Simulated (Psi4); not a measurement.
osmium atom (Os), quintet (core potentials on Os).

Input for Psi4:
```
memory 2 GB

molecule {
0 5
  Os    0.00000000    0.00000000    0.00000000
}

set basis def2-tzvp
set reference uks
set scf_type pk
set puream true
set d_convergence 1e-8
set dft_radial_points 99
set dft_spherical_points 590

energy('bhhlyp')
print_variables()
```

**Question.** Estimate the number of basis functions that BHHLYP/def2-TZVP (Psi4) returns for this input.

**Answer.** 40
